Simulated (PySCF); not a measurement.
C2H10Al2O2, singlet, geometry from GFN2-xTB (such geometries of metal compounds can be far from the true shape); MP2/STO-3G (PySCF).

PySCF was given this input:
```python
from pyscf import gto, scf, mp

mol = gto.M(
    atom='''
Al    1.351902   -0.253928   -0.030638
Al   -1.351902    0.253928    0.030638
O     0.225722    1.195368    0.052758
C     0.489290    2.579659    0.209675
H     1.433324    2.713717    0.741415
H     0.558028    3.063339   -0.765964
H    -0.317610    3.042595    0.781097
H     2.086518   -0.407906    1.318008
H     2.032573   -0.365784   -1.411360
O    -0.225722   -1.195368   -0.052758
C    -0.489290   -2.579659   -0.209675
H    -1.433324   -2.713717   -0.741415
H     0.317610   -3.042595   -0.781097
H    -0.558028   -3.063339    0.765964
H    -2.032573    0.365784    1.411360
H    -2.086518    0.407906   -1.318008
''',
    basis='sto-3g',
    charge=0,
    spin=0,
    verbose=4,
)

mf = scf.RHF(mol)
mf.kernel()

pt = mp.MP2(mf)
pt.kernel()
print('E(MP2) = %.10f' % pt.e_tot)
mf.analyze()
```

Write the output that PySCF gives for this input, abridged.


```
PySCF version 2.14.0

[INPUT] verbose = 4
[INPUT] num. atoms = 16
[INPUT] num. electrons = 64
[INPUT] charge = 0
[INPUT] spin (= nelec alpha-beta = 2S) = 0
[INPUT] symmetry False subgroup None
[INPUT] Mole.unit = angstrom
[INPUT] Symbol           X                Y                Z      unit          X                Y                Z       unit  Magmom
[...]
nuclear repulsion = 388.487475128967
number of shells = 32
number of NR pGTOs = 144
number of NR cGTOs = 48
basis = sto-3g
ecp = {}

******** <class 'pyscf.scf.hf.RHF'> ********
method = RHF
initial guess = minao
damping factor = 0
level_shift factor = 0
DIIS = <class 'pyscf.scf.diis.CDIIS'>
diis_start_cycle = 1
diis_space = 8
diis_damp = 0
SCF conv_tol = 1e-09
SCF conv_tol_grad = None
SCF max_cycles = 50
direct_scf = True
direct_scf_tol = 1e-13
Set gradient conv threshold to 3.16228e-05
Initial guess from minao.
init E= -706.795123543239
[...]
cycle= 1 E= -706.419000024104  delta_E= 0.376  |g|= 0.613  |ddm|= 4.37
[...]
cycle= 2 E= -706.548126326174  delta_E= -0.129  |g|= 0.209  |ddm|= 1.05
[...]
cycle= 3 E= -706.561549743145  delta_E= -0.0134  |g|= 0.0361  |ddm|= 0.281
[...]
cycle= 4 E= -706.562288363634  delta_E= -0.000739  |g|= 0.00367  |ddm|= 0.0811
[...]
cycle= 5 E= -706.562296722723  delta_E= -8.36e-06  |g|= 0.000702  |ddm|= 0.00817
[...]
cycle= 6 E= -706.562297021366  delta_E= -2.99e-07  |g|= 9.25e-05  |ddm|= 0.00163
[...]
cycle= 7 E= -706.562297026179  delta_E= -4.81e-09  |g|= 1.52e-05  |ddm|= 0.000206
[...]
cycle= 8 E= -706.562297026321  delta_E= -1.42e-10  |g|= 2.05e-06  |ddm|= 3.73e-05
[...]
Extra cycle  E= -706.562297026322  delta_E= -1.59e-12  |g|= 6.9e-07  |ddm|= 3.94e-06
converged SCF energy = -706.562297026322

******** <class 'pyscf.mp.mp2.RMP2'> ********
nocc = 32, nmo = 48
E(RMP2) = -706.816320549812  E_corr = -0.254023523489888
E(SCS-RMP2) = -706.837321484531  E_corr = -0.275024458208565
E_corr(same-spin) = -0.0343889653607305
E_corr(oppo-spin) = -0.219634558129157
E(MP2) = -706.8163205498
**** SCF Summaries ****
Total Energy =                        -706.562297026322199
Nuclear Repulsion Energy =             388.487475128967048
One-electron Energy =                -1757.571374387842525
Two-electron Energy =                  662.521602232553391
Two-electron Coulomb Energy =          729.923932343961610
DFT Exchange-Correlation Energy =      -67.402330111408219
HOMO-LUMO gap [eV] =                    19.803886343830921
**** MO energy ****
[...]
 ** Mulliken pop on meta-lowdin orthogonal AOs  **
 ** Mulliken pop  **
 ** Mulliken atomic charges  **
charge of    0Al =      0.73289
charge of    1Al =      0.73289
charge of    2O =     -0.32657
charge of    3C =      0.00462
charge of    4H =      0.03589
charge of    5H =      0.03378
charge of    6H =      0.03589
charge of    7H =     -0.25826
charge of    8H =     -0.25826
charge of    9O =     -0.32657
charge of   10C =      0.00462
charge of   11H =      0.03589
charge of   12H =      0.03589
charge of   13H =      0.03378
charge of   14H =     -0.25826
charge of   15H =     -0.25826
Dipole moment(X, Y, Z, Debye): -0.00000,  0.00000,  0.00000
```
